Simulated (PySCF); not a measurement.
The vertical singlet excitations below were computed for one of the candidates. Theory: PySCF, TDDFT PBE0/def2-SVPD, vertical, gas phase, core orbitals frozen in the response. Geometries: GFN2-xTB, one conformer each.

| state | λ (nm) | f |
| --- | --- | --- |
| S1 | 214.6 | 0.023 |
| S2 | 206.8 | 0.016 |
| S3 | 200.2 | 0.0093 |
| S4 | 195.9 | 0.0040 |
| S5 | 185.5 | 0.042 |
| S6 | 182.6 | 0.010 |
| S7 | 178.9 | 0.146 |
| S8 | 177.8 | 0.071 |

Triplets computed (Tamm–Dancoff): 4.32, 4.94, 5.38 eV.

Question: Which structure fits? All have the formula C4H7NSi.
A. `C#C[Si@@H](N)C=C`
B. `N#C[SiH2]C1CC1`
C. `C(#N)[SiH2]/C=C/C`
D. `[SiH3]/N=C\C1=CC1`

Answer: A. Its S1 lies at 5.78 eV; the nearest of the others has S1 at 6.60 eV. S1 is HOMO→LUMO (88%). Löwdin shares by element: HOMO nitrogen 57%, carbon 20% or more, silicon 6% (atoms not listed hold the other 18%); LUMO carbon 59% or more, silicon 12% (atoms not listed hold the other 30%). At the same level the other candidates give, for their lowest levels:
- `C/C=C/[SiH2]C#N`: 188 nm (f 0.090); 182 nm (f 0.046); 179 nm (f 0.019); 177 nm (f 0.380); 173 nm (f 0.012); T1 4.26 eV; HOMO -8.14, LUMO -0.82 eV
- `N#C[SiH2]C1CC1`: 175 nm (f 0.000); 173 nm (f 0.039); 170 nm (f 0.001); 166 nm (f 0.001); 164 nm (f 0.011); T1 5.94 eV; HOMO -8.75, LUMO -0.46 eV
- `[SiH3]/N=C\C1=CC1`: 374 nm (f 0.001); 253 nm (f 0.329); 231 nm (f 0.000); 196 nm (f 0.008); 195 nm (f 0.007); T1 2.76 eV; HOMO -7.04, LUMO -2.00 eV

The values belong to the conformer `[CH:1]#[C:2][Si@@H:3]([NH2:4])[CH:5]=[CH2:6]`: C2–Si3–C5–C6 122°, H–N4–Si3–C2 77°, H–N4–Si3–C2 -62°.

Cost: 4 timed runs behind this (TDDFT PBE0/def2-SVPD; inputs of 13 atoms) needed 22 to 40 s of wall time each, on one thread of Arm Neoverse N1 or Arm Neoverse V2 (where recorded). Some hosts were shared, so the times are rough.
